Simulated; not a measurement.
An input meant for Pt2H2⁺ (charge 1, doublet).

```yaml
crystal:
  periodic: [false, false, false]
  atoms:
    - {symbol: Pt, position_ang: [-0.729130, -1.031336, 0.503489]}
    - {symbol: Pt, position_ang: [1.188302, 0.290483, -0.608905]}
    - {symbol: H, position_ang: [0.997272, 1.283197, 0.905715]}
    - {symbol: H, position_ang: [-1.476526, -0.469990, -0.654823]}
basis:
  gaussian: {orbitals: def2-mTZVPP}
total_charge: 1
magnetization: {spin_polarized: true, initial_magnetization: 1}
hamiltonian: {xc: {name: PBE0}}
scf: {lower_state_search: light}
relax: {f_tol: 0.001, max_steps: 3}
output: {forces: true}
```

```sh
$ dft run in.yaml --threads 4 --pin off --events-out ev --progress --plain --max-ram 3916MiB
```

Shortened log:

```
Functional definition: PBE0
1000 factors; integrals over basis functions are off by at most 2.8e-4 eV
mean field evaluation 1: about -6506.3565 eV, gradient 5.0e1 eV
mean field evaluation 2: about -6462.2141 eV, gradient 1.1e2 eV
mean field evaluation 4: about -6515.5725 eV, gradient 1.4e1 eV
mean field evaluation 8: about -6516.4972 eV, gradient 3.7e-1 eV
mean field evaluation 16: about -6516.5862 eV, gradient 5.1e-2 eV
mean field evaluation 32: about -6516.6403 eV, gradient 1.4e-1 eV
mean field evaluation 64: about -6516.6240 eV, gradient 1.4e0 eV
mean field -6516.64618320 eV, -239.4823300912 hartree, gradient 9.4e-8 eV, S^2 0.836037; 6 other end points of the search recorded, 0 dependent functions left out
reference -6516.64621352 eV, -239.4823312053 hartree; 19, 18 occupied and 63, 64 virtual orbitals, 1000 factors
relax step   1: F+E_penalty+E_count = -6516.64618320 eV  Δ(F+E_penalty+E_count) = +0.000e0 eV  max|allowed force component| = 2.958e0 eV/Å  Δτ_max = 0.0000 Å  (356 SCF iters, accepted)
1000 factors; integrals over basis functions are off by at most 3.8e-4 eV
mean field evaluation 96: about -6517.3412 eV, gradient 7.4e-6 eV
mean field -6517.34118048 eV, -239.5078707703 hartree, gradient 7.4e-6 eV, S^2 0.757616; 0 other end points of the search recorded, 0 dependent functions left out
reference -6517.34120944 eV, -239.5078718344 hartree; 19, 18 occupied and 63, 64 virtual orbitals, 1000 factors
relax step   2: F+E_penalty+E_count = -6517.34118048 eV  Δ(F+E_penalty+E_count) = -6.950e-1 eV  max|allowed force component| = 1.630e0 eV/Å  Δτ_max = 0.1949 Å  (126 SCF iters, accepted)
1000 factors; integrals over basis functions are off by at most 3.3e-4 eV
mean field -6517.39970773 eV, -239.5100216068 hartree, gradient 6.4e-6 eV, S^2 0.757878; 0 other end points of the search recorded, 0 dependent functions left out
reference -6517.39973667 eV, -239.5100226705 hartree; 19, 18 occupied and 63, 64 virtual orbitals, 1000 factors
relax step   3: F+E_penalty+E_count = -6517.39970773 eV  Δ(F+E_penalty+E_count) = -5.853e-2 eV  max|allowed force component| = 1.276e0 eV/Å  Δτ_max = 0.1216 Å  (91 SCF iters, accepted)
Error: geometry relaxation did not converge after 3 steps: max|allowed force component| = 1.28e0 eV/Å (threshold 1.0e-3). Raise `relax.max_steps` over both its present limit and 3, loosen `relax.f_tol`, or start from a geometry closer to equilibrium. Where this run's directory can be resumed (`checkpoint.write`), a resume goes on for up to `relax.max_steps` more
```

(1) What is wrong with this run?

Results:

(1) The relaxation is allowed too few steps for its threshold. The SCF steps converged, but the relaxation ran out of steps.

Cost: the calculation behind this (4 atoms in its input) lasted 13 s of wall time on 4 threads of Arm Neoverse V2. The host was shared with other jobs. The program was a development build.
